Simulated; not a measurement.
Values are calculated unless marked as measured or tabulated.
Coulomb parameter of the 5f shell of the neptunium ion Np+ in the model configuration [Rn] 5f3 6d1 7s1 7p1, as a second difference U = [E(n + 0.5) + E(n - 0.5) - 2 E(n)] / (0.5)^2 with all orbitals relaxed. "Bare": the charge of the atom changes with n. "Screened": the 7p shell takes up the change at fixed total charge, which measures U(5f,5f) + U(7p,7p) - 2 U(5f,7p). Code: a radial shooting solver on a logarithmic mesh with Libxc functionals. Model: Dirac Kohn-Sham, BLYP, spin-unpolarised, spherical densities, point nucleus; open shells are shared between the two j in proportion to 2j + 1.

case	configuration	E - E(n) (eV)
start	[Rn] 5f3 6d1 7s1 7p1	0.000
bare +0.5	[Rn] 5f3.5 6d1 7s1 7p1	-6.586
bare -0.5	[Rn] 5f2.5 6d1 7s1 7p1	9.583
screened +0.5	[Rn] 5f3.5 6d1 7s1 7p0.5	-4.069
screened -0.5	[Rn] 5f2.5 6d1 7s1 7p1.5	5.357

U(bare) = 11.985 eV, U(screened by 7p) = 5.152 eV.

Timing: 5 timed runs behind this took 0.19 to 0.2 s of wall time each (median 0.19 s), on one thread (processor not recorded).
